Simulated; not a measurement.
The numbers below are computed, except where a source is named.
Og, 118 electrons, occupied as [Rn] 5f14 6d10 7s2 7p6 (a chosen configuration; the ground configuration is not known). Level of theory: Dirac Kohn-Sham, BP86, spin-unpolarised, spherical densities, finite nucleus; Fermi nuclear charge, rms radius 6.14 fm (estimated from 0.836 A^(1/3) + 0.57 fm) (a radial shooting solver on a logarithmic mesh with Libxc functionals).

Radial electron density D(r) = 4 pi r^2 rho(r):

```
   r/bohr * D(r) (the largest magnitude, 249, reaches the edge; | marks zero)
 0.000689 |                *
0.0009489 |                     *
 0.001296 |                            *
 0.001785 |                                   *
 0.002458 |                                          *
 0.003386 |                                                *
 0.004662 |                                                  *
 0.006421 |                                                *
 0.008772 |                                           *
  0.01208 |                                        *
  0.01664 |                                           *
  0.02291 |                                                  *
  0.03155 |                                                   *
  0.04345 |                                             *
  0.05983 |                                               *
  0.08174 |                                                      *
   0.1126 |                                            *
    0.155 |                                       *
   0.2135 |                                         *
    0.294 |                        *
   0.4049 |                  *
   0.5531 |                *
   0.7617 |        *
    1.049 |    *
    1.445 |  *
    1.989 |*
     2.74 |*
    3.743 *
    5.154 *
    7.098 *
    9.775 *
```

D(r) has 5 maxima, at r = 0.00470, 0.0278, 0.0817, 0.194, 0.442 bohr, and minima at 0.0124, 0.0490, 0.141, 0.377 bohr, inside which lie 2.36, 10.38, 30.20, 63.89 electrons.

Cost: the calculation behind this took 0.3 s of wall time on one thread (processor not recorded).
